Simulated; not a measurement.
The gradient vanishes at this geometry of TiCl2(OH) (point group C2v).

```xyz
5

Ti    -0.3747     0.1572    -0.2174
Cl    -2.2112    -1.0761    -0.2545
Cl    -0.3113     2.1316    -1.2140
O      1.0596    -0.4426     0.6169
H      1.8376    -0.7702     1.0689
```
Charge 0, spin multiplicity 2.

A frequency calculation with r2SCAN/def2-TZVP, unrestricted follows. What does it show?

Minimum. Harmonic wavenumbers (cm⁻¹): 46, 82, 104, 147, 321, 390, 493, 811, 3914. No other multiplicity that converged ends lower. At this point <S²> = 0.76.
